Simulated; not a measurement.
Effect of the nuclear size on neutral copernicium, [Rn] 5f14 6d10 7s2. Method: Dirac Kohn-Sham, PBE, spin-unpolarised, spherical densities, finite nucleus; Fermi nuclear charge, rms radius 6.07 fm; computed with a radial shooting solver on a logarithmic mesh with Libxc functionals. The rms radius is varied about that value; shifts are against it.

| rms radius (fm) | total energy shift (eV) | density at nucleus (e/bohr^3) | 1s1/2 shift (meV) | 2s1/2 shift (meV) | 6s1/2 shift (meV) | 6p1/2 shift (meV) | 7s1/2 shift (meV) | 6d5/2 shift (meV) | 7p1/2 (empty) shift (meV) |
|---|---|---|---|---|---|---|---|---|---|
| 4.9059 | -974 | 4.264e+07 | -347000 | -74000 | -369 | -47.9 | -37.1 | 14.8 | 1.50 |
| 5.7134 | -301 | 3.702e+07 | -107000 | -22900 | -114 | -14.9 | -11.4 | 4.58 | 0.461 |
| 6.0716 | 0 | 3.499e+07 | 0.000 | 0.000 | 0.000 | 0.000 | 0.000 | 0.000 | 0.000 |
| 6.618 | 462 | 3.229e+07 | 165000 | 35000 | 174 | 22.9 | 17.5 | -7.03 | -0.703 |
| 6.703 | 534 | 3.191e+07 | 190000 | 40500 | 201 | 26.5 | 20.2 | -8.12 | -0.812 |

Slopes of the eigenvalues against <r^2> in GHz/fm^2, as finite differences over the two radii next to the reference (eigenvalue slopes, not the field-shift constants of lines): 1s1/2 5890000, 2s1/2 1250000, 6s1/2 6240, 6p1/2 820, 7s1/2 627, 6d5/2 -252, 7p1/2 (empty) -25.2.

Timing: 5 timed runs behind this took 0.17 to 0.21 s of wall time each (median 0.18 s), on one thread (processor not recorded).
